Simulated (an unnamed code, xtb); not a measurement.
One start relaxed at several levels (xtb for GFN2-xTB, else the unnamed code in def2-TZVP; the unnamed code runs restricted): B4Si2, start arrangement: pentagonal pyramid, atoms in the order Si-B-B-Si-B-B.

```xyz
6

Si    -0.1338     1.0522    -1.1771
B     -1.4995     0.5093    -0.0492
B     -0.8629    -0.8856     0.9907
Si     0.8963    -1.2048     0.5055
B      1.3470    -0.0072    -0.8343
B      0.2529     0.5360     0.5642
```
Charge 0, spin multiplicity 1.

Bonds are judged by distance (1.2 times the sum of covalent radii, 1.32 for bridging hydrogen, 1.5 where pieces are held stiffly; atoms across a flat four-ring of two O, N, S or halogen bridges, and doubly bridged s-block atoms, are not joined).

```json
[
 {"level": "GFN2-xTB", "first stationary point": "minimum", "lowering from it (kcal/mol)": "0.0", "final structure": "three-dimensional, 9 bonds (4 B with 3 neighbours, 2 Si with 3 neighbours) B12B3B1[Si]1=[Si]3B21", "point group": "Cs", "B–B bonds (Å)": "1.528 to 1.662", "B–Si bonds (Å)": "1.921 to 2.028", "lowest mode (cm⁻¹)": "130", "rough cost (core-s, shared machine)": "-"},
 {"level": "B3LYP (VWN5)-D3(BJ)", "first stationary point": "minimum", "lowering from it (kcal/mol)": "0.0", "final structure": "three-dimensional, 10 bonds (1 B with 3 neighbours, 3 B with 4 neighbours, 1 Si with 2 neighbours, 1 Si with 3 neighbours)", "point group": "C1", "B–B bonds (Å)": "1.547 to 1.906", "B–Si bonds (Å)": "1.937 to 2.150", "lowest mode (cm⁻¹)": "124", "rough cost (core-s, shared machine)": "400"}
]
```

The multiplicity was held at 1; other spin states were not compared, and one may lie lower.
GFN2-xTB: Another start of this set ends 38.4 kcal/mol lower at this level (B1=BB=[Si]=[Si]=B1; Cs).
B3LYP (VWN5)-D3(BJ): Another start of this set ends 15.7 kcal/mol lower at this level (planar, 9 bonds (2 B with 3 neighbours, 2 B with 4 neighbours, 2 Si with 2 neighbours); C2h).
